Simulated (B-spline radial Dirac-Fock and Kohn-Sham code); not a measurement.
Model: Dirac-Fock (average of configuration) total-energy differences with a finite nucleus, the Breit interaction including its frequency dependence, and self-energy and vacuum-polarisation corrections. Program: an atomic code on a B-spline grid. Free neutral atoms.

Q: Order these X-ray lines by photon energy, lowest first.
A. Bi Lγ4
B. Am Lβ15
C. As Kα1
D. Sn Kα1
E. Sr Kα1
F. Re Lβ3

A: F (10162.9 eV), C (10542.4 eV), E (14163.5 eV), A (16298.1 eV), B (17621.8 eV), D (25269.5 eV).

Q: Order these X-ray lines by photon energy, lowest first.
A. Cs Mζ1
B. Ga Lη
C. Sc Lβ3
D. Fe Lβ3
E. Ni Lβ3
F. Cr Lβ4

A: C (471.2 eV), A (555.1 eV), F (651.6 eV), D (792.9 eV), E (944.3 eV), B (981.1 eV).

Values without a named source are computed, but for edge energies of neutral atoms, which are taken from tables.
